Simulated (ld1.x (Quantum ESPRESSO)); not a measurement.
# Logarithmic derivatives: barium, PAW

* Element: Ba (Z = 56)
* Generator: ld1.x (Quantum ESPRESSO) 7.5
* Type: PAW
* Functional: PBEsol
* Relativity: scalar-relativistic
* Frozen core: [Kr] 4d10 5s2
* Valence charge: 8
* Reference configuration: 5p6 5d0 6s0 6p0 (charge +2)
* Partial waves: 6s (bound, empty): rcut 2.70, rcutus 3.20 bohr; 6s channel at 3.95 Ry: rcut 2.70, rcutus 3.20 bohr; 5p (bound): rcut 2.85, rcutus 3.10 bohr; 6p (bound, empty): rcut 2.85, rcutus 3.10 bohr; 5d (bound, empty): rcut 3.70, rcutus 4.40 bohr; 5d channel at -0.45 Ry: rcut 3.70, rcutus 4.40 bohr
* Local potential: all-electron potential smoothed inside 2.40 bohr (lloc = -1)
* Core correction: Bessel-smoothed model core inside 3.10 bohr
* Augmentation charge: PSQ, inside the norm-conserving radii

The phase is arctan(r·u′/u) with u = r·R(r), unwrapped; energies in Ry, scanned from -4 to 5 Ry. A pole is an energy at which the radial function vanishes at the test radius. The pseudo phase is shifted by a multiple of π to meet the all-electron one at the reference energy, and phase errors are pseudo minus all-electron; the curves can meet again beyond the range given. Levels narrower than the energy grid can be missing from the lists of poles. Where the grid stepped over a known ghost or core level, its pole and its step of π were put in at the level’s energy.

For each channel, where are the poles, and over which energies does the pseudopotential scatter like the atom?

```json
{"channel": "s", "radius (bohr)": "4.74", "reference energy (Ry)": "-0.90", "poles, all-electron": "-3.38, -0.48, 2.25", "poles, pseudo": "-0.49, 2.17", "unbroken range about the reference energy with phases within 0.05 rad": "-3.4 to 0.3", "phase error 1 Ry above the reference energy (rad)": "-0.018"}
{"channel": "p", "radius (bohr)": "4.74", "reference energy (Ry)": "-0.65", "poles, all-electron": "-2.26, 0.05, 2.94", "poles, pseudo": "-2.26, 0.05, 3.01", "unbroken range about the reference energy with phases within 0.05 rad": "below 4.2", "phase error 1 Ry above the reference energy (rad)": "-0.000"}
{"channel": "d", "radius (bohr)": "4.74", "reference energy (Ry)": "-0.94", "poles, all-electron": "-0.85, 1.10, 4.19", "poles, pseudo": "-0.88, 0.20", "unbroken range about the reference energy with phases within 0.05 rad": "-1.0 to -0.9", "phase error 1 Ry above the reference energy (rad)": "-1.192"}
```

The ghost test of this file was not conclusive. Its overlap operator is not positive definite in a basis up to 400 Ry (lowest eigenvalue s -0.01, p -0.09, d -3.07), so the file is unfit for use: the generalised eigenproblem breaks down once the basis is large enough, and its test numbers describe a broken file.

Phases in the p channel:

| E (Ry) | all-electron | pseudo |
| --- | --- | --- |
| -4.00 | 1.450 | 1.450 |
| -3.52 | 1.439 | 1.439 |
| -3.04 | 1.424 | 1.424 |
| -2.56 | 1.399 | 1.399 |
| -2.08 | -1.753 | -1.753 |
| -1.60 | -1.820 | -1.820 |
| -1.12 | -1.990 | -1.990 |
| -0.64 | -3.711 | -3.711 |
| -0.16 | -4.631 | -4.631 |
| 0.32 | -4.784 | -4.784 |
| 0.80 | -4.935 | -4.934 |
| 1.28 | -5.802 | -5.772 |
| 1.76 | -7.586 | -7.576 |
| 2.24 | -7.764 | -7.758 |
| 2.72 | -7.832 | -7.826 |
| 3.20 | -7.879 | -7.870 |
| 3.68 | -7.927 | -7.912 |
| 4.16 | -8.009 | -7.968 |
| 4.64 | -8.352 | -8.093 |

The run behind this needed 1.1 s of wall time on one thread (processor not recorded).
